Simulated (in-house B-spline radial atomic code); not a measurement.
RPA and G0W0 on LDA VWN5: Rn3+

Configuration [Xe] 4f14 5d10 6s2 6p3, highest spin, mean-field start LDA VWN5. Computed with a B-spline radial code for spherical atoms: all electrons, scalar-relativistic (spin-free one-electron X2C), finite nucleus, each spin shell either full or empty, empty states to l = 9 with an (l + 1/2)⁻⁴ tail; G0W0 by contour deformation at full frequency.

Without the two-electron picture change, the correlation of inner shells comes somewhat too large for so heavy an element.

Spin-orbit coupling, left out, splits p levels strongly here.

Command:
```bash
python run_gw.py task.json out
```
Settings (radii: box in bohr, nucleus in fm):
```
Z                        86
electrons                83
configuration            [Xe] 4f14 5d10 6s2 6p3
hamiltonian              x2c
method                   lda,vwn
lmax                     9
rms_radius               5.6915
spin_polarised           True
box_radius               14.14
intervals                67
```

Time taken, with all properties: 8.6 s on 1 thread of Arm Neoverse V1 (shared host).

Energies (hartree):

```
                                     term         value
                         mean-field total  -23546.78157
Hartree-Fock functional on these orbitals  -23553.97493
                      direct second order       -8.5337
                    second-order exchange         2.107
                         SOSEX correction        1.9892
```

(1) What is the RPA correlation energy, and what remains with SOSEX?

Quasi-particle levels (eV):

```tsv
level	occupied	mean field	Σx - vxc	Σc	QP weight	G0W0
6p up	yes	-35.84	-4.71	?	?	?
6s down	yes	-49.99	-2.44	-2.51	0.939	-54.95
6p down	no	-33.69	7.09	-2.66	0.938	-29.253
```

G0W0 = mean field + (Σx - vxc) + Σc, with Σc (partial-wave tail included) taken at the quasi-particle energy. Only the outer levels were computed. Levels of low weight are left out.

(2) Where does G0W0 put 6p up?

Results:

(1) RPA gives -7.521 hartree (-2.47 eV per electron); RPA + SOSEX gives -5.5318, and the second-order doubles -6.4267 hartree (no singles). SOSEX takes back 26 % of the RPA value.

(2) At -41.17 eV, with Σc = -0.62 eV and a quasi-particle weight of 0.940. The tabulated removal energy is 36.9 ± 1.7 eV (NIST, tabulated theory); the calculation leaves out spin-orbit coupling, Breit and QED terms, and what these don't explain is the method's own error.
